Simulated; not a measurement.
A set of 12 reactions (redistribution), with CCSD(T)/CBS values in kJ/mol:

| reaction | ΔE |
| --- | --- |
| `B[CH](C)[ZnH]` + `CB[SiH2]S` → `C[BH][ZnH]` + `BC(C)[SiH2]S` | 32.5 |
| `[CH3][Y]([NH2])[F]` + `C[O][In]([SH])[O]C` → `C[O][Y]([CH3])[F]` + `C[O][In]([NH2])[SH]` | -69.7 |
| `[SiH3][SnH2][SiH3]` + `CC[O][AlH2]` → `[AlH2][O]C[SiH3]` + `[CH3][SnH2][SiH3]` | 36.6 |
| `[AlH2][O][SiH3]` + `BN([SiH3])[SiH2]C` → `C[SiH2][AlH][O][SiH3]` + `BN[SiH3]` | 48.1 |
| `C[O][SnH2][F]` + `C[Se][Al]([Cl])[Cl]` → `C[O][SnH2][Se]C` + `[F][Al]([Cl])[Cl]` | -79.5 |
| `CN[Si](F)(F)NC` + `C[O][GeH2][OH]` → `CN[Si](F)(F)OC` + `C[NH][GeH2][OH]` | -20.0 |
| `O[SiH](F)[Si](O)(O)O` + `SS[SiH2]Cl` → `O[SiH](F)S[SiH2]Cl` + `O[Si](O)(O)S` | -200.5 |
| `[SiH3][CH2][AlH][CH2]Cl` + `[Se]=C[TeH]` → `[SiH3][CH2][AlH][TeH]` + `ClCC=[Se]` | -105.7 |
| `C=[CH][GeH2][CH2]F` + `BCS` → `C=[CH][GeH3]` + `BCSCF` | -1.1 |
| `F[SiH2]C1=C[SiH2]1` + `B[SiH2]OCC` → `B[SiH2]O[SiH2]F` + `CCC1=C[SiH2]1` | -169.4 |
| `[Cl][GeH]` + `C[O][Zn][O][SiH3]` → `[SiH3][O][Ge][Cl]` + `C[O][ZnH]` | -74.3 |
| `Cl[SiH2]O[SiH](Cl)Cl` + `C[SiH2]N[SiH3]` → `[SiH3]N[SiH2][SiH2]Cl` + `CO[SiH](Cl)Cl` | 219.7 |

Program: an electronic-structure code. Geometries: PBE0-D4/def2-TZVP. ΔE: electronic, gas phase. CCSD(T)/CBS is the MP2 limit (def2-TZVPP, def2-QZVPP) plus CCSD(T) − MP2 in def2-TZVPP, frozen cores. This one scheme is used for every species. Functionals use def2-TZVPP. B3LYP here is the variant with VWN-RPA as its local correlation; programs differ in this. def2 core potentials past Kr. For Ge, In, Se, Sn, Te, Y outer-core shells are correlated without core-valence functions, which leaves a few kJ/mol of doubt a bond. Scalar relativity is left out up to krypton. One conformer a species, not always the lowest. Close contacts that the SMILES don't draw, and that count in the energies: Cl···Al 2.48 Å in `[SiH3][CH2][AlH][CH2]Cl`.

Q: Give the mean, mean absolute and largest difference (level minus CCSD(T)/CBS, kJ/mol) for: r2SCAN-D4, B3LYP-D4, ωB97X-V, ωB97M-V, B2PLYP, r2SCAN, HF/def2-TZVPP, MP2/def2-TZVPP, SCS-MP2/def2-TZVPP, CCSD(T)/def2-TZVPP, SCS-MP2/def2-QZVPP, HF/CBS(def2), MP2/CBS(def2), CCSD/CBS(def2). (An estimate is asked.)

A: Computed: 
```json
{"level": "r2SCAN-D4", "mean": "0.3", "mean absolute": "6.0", "largest": "14.9"}
{"level": "B3LYP-D4", "mean": "0.4", "mean absolute": "5.5", "largest": "-14.0"}
{"level": "ωB97X-V", "mean": "-0.6", "mean absolute": "4.6", "largest": "-11.0"}
{"level": "ωB97M-V", "mean": "-0.7", "mean absolute": "3.8", "largest": "-11.9"}
{"level": "B2PLYP", "mean": "0.7", "mean absolute": "2.6", "largest": "-6.1"}
{"level": "r2SCAN", "mean": "0.4", "mean absolute": "6.0", "largest": "14.9"}
{"level": "HF/def2-TZVPP", "mean": "-0.3", "mean absolute": "7.9", "largest": "-25.5"}
{"level": "MP2/def2-TZVPP", "mean": "-1.2", "mean absolute": "5.0", "largest": "-14.3"}
{"level": "SCS-MP2/def2-TZVPP", "mean": "0.2", "mean absolute": "3.1", "largest": "9.0"}
{"level": "CCSD(T)/def2-TZVPP", "mean": "0.1", "mean absolute": "1.4", "largest": "-2.6"}
{"level": "SCS-MP2/def2-QZVPP", "mean": "0.3", "mean absolute": "3.3", "largest": "10.0"}
{"level": "HF/CBS(def2)", "mean": "0.3", "mean absolute": "8.6", "largest": "-23.3"}
{"level": "MP2/CBS(def2)", "mean": "-1.2", "mean absolute": "5.1", "largest": "12.5"}
{"level": "CCSD/CBS(def2)", "mean": "-0.2", "mean absolute": "2.0", "largest": "-5.8"}
```

The largest T1 diagnostic in the set is 0.017, for `C[O][ZnH]` (customary mark 0.02).

CCSD(T)/CBS is a level of theory with its own doubt, and the functionals carry their triple-zeta basis error, so these figures describe this set and don't rank the functionals.

Wall-clock times of runs on species here (3 to 15 atoms): PBE0-D4/def2-TZVPP single point (48 runs), 0.45 to 10 s each on 2 to 4 threads, plus one NVIDIA H100 GPU for 9 of the runs; r2SCAN-D4/def2-TZVPP single point (48 runs), 1 to 11 s each on 2 to 4 threads, plus one NVIDIA H100 GPU for 9 of the runs; B97M-V/def2-TZVPP single point (32 runs), 1.2 to 19 s each on 2 to 4 threads, plus one NVIDIA H100 GPU for 3 of the runs; CCSD(T)/def2-QZVPP single point (2 runs), 8 to 16 s each on 4 threads; PBE0-D4/def2-TZVP relaxation (48 runs), 2.4 s to 4 min each on 2 to 4 threads, plus one NVIDIA H100 GPU for 9 of the runs; PBE0-D4/def2-TZVP vibrational analysis (32 runs), 4.3 s to 6.7 min each on 2 to 4 threads, plus one NVIDIA H100 GPU for 3 of the runs. They ran on various AMD EPYC, Arm Neoverse and Intel Xeon processors (where recorded). Some hosts and some GPUs were shared, and the program was a development build.
